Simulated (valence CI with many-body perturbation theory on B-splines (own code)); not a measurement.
The numbers below are computed, except where a source is named.
**Run record, Md78+**

Method: configuration interaction combined with many-body perturbation theory (CI+MBPT): five valence electrons over a frozen Dirac-Fock core [Ar], a basis of 6 s, 4 p, 6 d, 6 f, 2 g functions for each j, with the one-electron correlation potential Σ1 (screened to all orders), the two-electron term Σ2, the three-electron term Σ3, Breit, model QED; selected single and double excitations, second order for the rest, scaled by the run's own slope (own B-spline code, finite nucleus).

Command, and the settings that its task file holds:

```sh
python run_cv.py task.json out
```

```
atom Md  Z=101  mass_number=258  rms_radius_fm=5.8921
core [Ar]
valence 3d5
avg = 1
basis = S
breit = 1
cap = 10000
capref = 1200
cscale = 1
de = 0.0
dress = 0
eps = 2e-08
extrap = 1
h = 0.27
hh = 1
l2 = 3
lcore = 6
maxit = 60
n2 = 5
natural = 1
nlev = 20
nno = [3, 1, 4, 4, 2]
nroot = 26
nsp = [3, 3, 2, 2, 0]
pt2 = 1
qed = 1
rpa = 1
s1 = 1
s2 = 1
s3 = 1
screen = 1
tol = 2e-05
whole = 1
```

It took 14 s on 1 thread of Intel(R) Xeon(R) 6975P-C (Granite Rapids), on a shared host.

Log. The first blocks belong to the next ion, which gives the ionisation energy. Fields: 2J, parity (1 odd), roots, reference size, generating configurations, candidates as configurations/state functions, variational space P, stored matrix elements, Davidson steps; e2 is the range of second-order energies in hartree. The first line gives the box (bohr), its intervals, the orbitals and the steps of their self-consistent field. Window is the range of levels sought, series limit the energy at which the first omitted orbital would enter, core excitation an estimate of the first excitation out of the core, left out the lowest levels not solved, and shifts from estimates the range by which levels moved from their first estimate, all in cm⁻¹.

```
rmax 1.5 intervals 54 orbitals 42 references ['3d5', '3d4 4s', '3d4 4p'] scf 3 t 0.5
2J=0 par=0 roots 2 ref 17 generators 3 cand 1240/2346 P 541/999 nnz 0 it 0
2J=0 par=0 roots 2 ref 17 generators 4 cand 712/1364 P 1100/2127 nnz 0 it 4
   second order: generators 4 cand 153/236 e2 -0.00000 -0.00000
reference levels 556, estimated 10, window 2897715 1/cm; series limit 54490230, core excitation 3861974
2J=5 par=0 roots 3 ref 81 generators 3 cand 1521/20300 P 331/3578 nnz 3.6e+06 it 5
2J=5 par=0 roots 3 ref 81 generators 4 cand 1429/19287 P 853/9996 nnz 2.5e+07 it 7
   second order: generators 5 cand 1747/35448 e2 -0.00075 -0.00026
2J=11 par=0 roots 1 ref 35 generators 1 cand 904/11799 P 359/3546 nnz 3.6e+06 it 4
2J=11 par=0 roots 1 ref 35 generators 3 cand 1216/13624 P 885/9999 nnz 2.6e+07 it 5
   second order: generators 3 cand 690/7171 e2 -0.00009 -0.00009
2J=7 par=0 roots 2 ref 72 generators 2 cand 1555/21178 P 248/3596 nnz 3.8e+06 it 4
2J=7 par=0 roots 2 ref 72 generators 3 cand 1476/20154 P 742/9989 nnz 2.5e+07 it 5
   second order: generators 3 cand 982/13761 e2 -0.00059 -0.00055
2J=3 par=0 roots 2 ref 67 generators 2 cand 1516/15597 P 353/3576 nnz 3.4e+06 it 4
2J=3 par=0 roots 2 ref 67 generators 3 cand 1403/14580 P 885/10000 nnz 2.4e+07 it 5
   second order: generators 4 cand 1711/30662 e2 -0.00025 -0.00018
2J=9 par=0 roots 1 ref 56 generators 2 cand 1487/18950 P 275/3566 nnz 3.8e+06 it 4
2J=9 par=0 roots 1 ref 56 generators 2 cand 1404/17935 P 744/9983 nnz 2.6e+07 it 5
   second order: generators 3 cand 935/11518 e2 -0.00036 -0.00036
2J=1 par=0 roots 1 ref 39 generators 2 cand 1248/7532 P 596/3551 nnz 3.2e+06 it 4
2J=1 par=0 roots 1 ref 39 generators 2 cand 1095/6518 P 1165/7746 nnz 1.4e+07 it 5
   second order: generators 2 cand 526/2323 e2 -0.00001 -0.00001
left out: unestimated 4771107, estimated none, shifts from estimates -379 to 36
operators 0.8
```

The Davidson iterations converged.

The last digits are not significant, and no measured levels were compared; by estimate large intervals hold to a few tenths of a per cent, small ones and those within an open d or f shell to about a per cent. Only levels of the ground parity were solved; by the run's estimate the other parity begins above the list, which can be wrong where configurations are misplaced.

```yaml
Valence_energy: -2035.469 hartree
Ionisation_energy: "10407 eV (NIST: 10410 ± 120 eV (theoretical))"
Reference_configurations_for_the_orbitals: 3d5, 3d4 4s, 3d4 4p
Radial_orbitals: 42
Box_radius: 1.451 bohr
Largest_variational_space: 10000
Lowest_levels: (3d3/2^4 3d5/2) J=5/2 0.00, (3d3/2^3 3d5/2^2) J=5/2 [a] 289.58, (3d3/2^3 3d5/2^2) J=11/2 303.84, (3d3/2^3 3d5/2^2) J=7/2 [a] 304.46, (3d3/2^3 3d5/2^2) J=3/2 [a] 309.19, (3d3/2^3 3d5/2^2) J=9/2 314.56, (3d3/2^3 3d5/2^2) J=5/2 [b] 322.02, (3d3/2^3 3d5/2^2) J=7/2 [b] 327.74, (3d3/2^3 3d5/2^2) J=1/2 331.85, (3d3/2^3 3d5/2^2) J=3/2 [b] 359.25 eV
```

Levels are named by their leading jj configuration (3d3/2^4 stands for four electrons in 3d with j = 3/2), which in mixed levels can hold well under half, so a name can repeat and another be missing. Letters in brackets count levels of one name in rising energy.
